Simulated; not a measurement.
Final energies of [Ga(Me)(NH2)]+ ([CH3][Ga+][NH2]) in kcal/mol relative to the state "singlet", each level at its own relaxed geometry (unnamed code in def2-TZVP; open shells unrestricted; singlets unrestricted at PBE, unrestricted at r2SCAN, unrestricted at B3LYP (VWN5), unrestricted at PBE0). These are local relaxations, not a global search.

The multiplicity alone is fixed; the levels may sit in different spatial states of the open shells.

The structure taken as zero, at PBE0/def2-TZVP:

```xyz
8

Ga     0.0466    -0.2274     0.1689
C     -0.2394     1.2895    -0.9405
H     -1.0969     1.8455    -0.5566
H     -0.4475     0.9427    -1.9547
H      0.6551     1.9136    -0.9297
N      0.3050    -1.6245     1.1875
H      0.6189    -2.5185     0.8385
H      0.1581    -1.6209     2.1865
```
Charge +1, spin multiplicity 1.

Some of these ends are very flat (a mode under 20 cm⁻¹), so their symmetry is not resolved and earns no star.

```tsv
state	ends at PBE0 as	PBE	r2SCAN	B3LYP (VWN5)	PBE0
singlet	bonds of the start, linear (C1)	0.0	0.0	0.0	0.0
triplet	bonds of the start, bent, 107° (Cs)	58.8	54.1	54.7	?
```

Q: Estimate the withheld PBE0 energies.

A: 
- triplet, PBE0: 56.7
